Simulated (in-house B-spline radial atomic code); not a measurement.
Ionisation energies with and without relativity, with size and susceptibility from the Dirac run. Dirac energy differences include first-order Breit, QED and recoil terms. NIST's values go from ground level to ground level; the uncertainty of those that are theory runs from under 0.1 % in few-electron ions to several per cent in heavy many-electron ones. Computed with a radial B-spline atomic code at the basis-set limit: non-relativistic Hartree-Fock and Dirac-Hartree-Fock, averages of the configuration (point nuclei without relativity, finite nuclei with it).

For ions that NIST doesn't list, the configuration is carried over from the isoelectronic series.

| ion | configuration | configuration after | ionisation non-relativistic (eV) | ionisation Dirac Breit and QED (eV) | tabulated value (eV) | radius at density 0.001 (bohr) | diamagnetic susceptibility (10⁻⁶ cm³/mol) |
| --- | --- | --- | --- | --- | --- | --- | --- |
| Es3+ | [Rn] 5f10 | [Rn] 5f9 | 48.06 | 38.55 | 38.8 | 3.332 | -38.337 |
| Fm3+ | [Rn] 5f11 | [Rn] 5f10 | 49.58 | 39.64 | 39.3 | 3.299 | -37.882 |
| Md3+ | [Rn] 5f12 | [Rn] 5f11 | 51.09 | 40.70 | 40 | 3.268 | -37.429 |
| No3+ | [Rn] 5f13 | [Rn] 5f12 | 52.57 | 41.73 | 41.5 | 3.237 | -36.98 |
| Lr3+ | [Rn] 5f14 | [Rn] 5f13 | 54.05 | 42.72 | 43.6 | 3.208 | -36.537 |
| Rf3+ | [Rn] 5f14 7s1 | [Rn] 5f14 | 26.01 | 30.54 | 31.87 | 3.867 | -40.759 |
| Db3+ | [Rn] 5f14 6d2 | [Rn] 5f14 6d1 | 33.40 | 31.46 | 33 | 3.605 | -39.769 |
| Sg3+ | [Rn] 5f14 6d3 | [Rn] 5f14 6d2 | 35.24 | 33.22 | 35.5 | 3.649 | -40.794 |
| Bh3+ | [Rn] 5f14 6d4 | [Rn] 5f14 6d3 | 37.08 | 34.98 | 37.3 | 3.653 | -41.555 |
| Hs3+ | [Rn] 5f14 6d4 7s1 | [Rn] 5f14 6d4 | - | 36.05 | 37.7 | 3.798 | -43.816 |
| Mt3+ | [Rn] 5f14 6d5 7s1 | [Rn] 5f14 6d5 | 29.59 | 37.42 | - | 3.75 | -44.097 |
| Ds3+ | [Rn] 5f14 6d5 7s2 | [Rn] 5f14 6d5 7s1 | - | 39.29 | - | 3.793 | -45.719 |

Cost: 46 timed runs behind this took 0.1 to 3.3 s of wall time each (median 1.6 s), on one thread (processor not recorded).
